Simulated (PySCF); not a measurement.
Radial density of Rf⁶⁰⁺ (rutherfordium, charge +60)

MN15, [Kr] 4d8, high-spin 3F determinant. Computed with PySCF 2.14 in an uncontracted even-tempered set (18 s from 9.5 bohr⁻², ratio 2.5; 14 p from 12 bohr⁻², ratio 2.5; 8 d from 12 bohr⁻², ratio 2.5; 4 f from 56 bohr⁻², ratio 2.7; 3 g from 85 bohr⁻², ratio 2.7), with the spin-free X2C one-electron Hamiltonian (Gaussian nucleus).

| r (bohr) | 4πr²ρ (e/bohr) | 4πr²(ρα − ρβ) |
| --- | --- | --- |
| 0.0110 | 141.6 | -0.0017 |
| 0.0186 | 150.4 | 0.0657 |
| 0.0312 | 209.9 | 0.6813 |
| 0.0525 | 173.9 | 2.9984 |
| 0.0884 | 193.3 | 3.5714 |
| 0.149 | 112.9 | 0.4537 |
| 0.250 | 90.88 | 9.9645 |
| 0.421 | 14.14 | 1.8971 |
| 0.707 | 0.05327 | 0.0092 |

Densities and radii are taken from the X2C orbitals without a picture-change correction, which distorts them close to the nucleus.

Spin-orbit coupling is strong in this species (close to jj coupling), so the high-spin LS determinant is a model state, not a physical level.
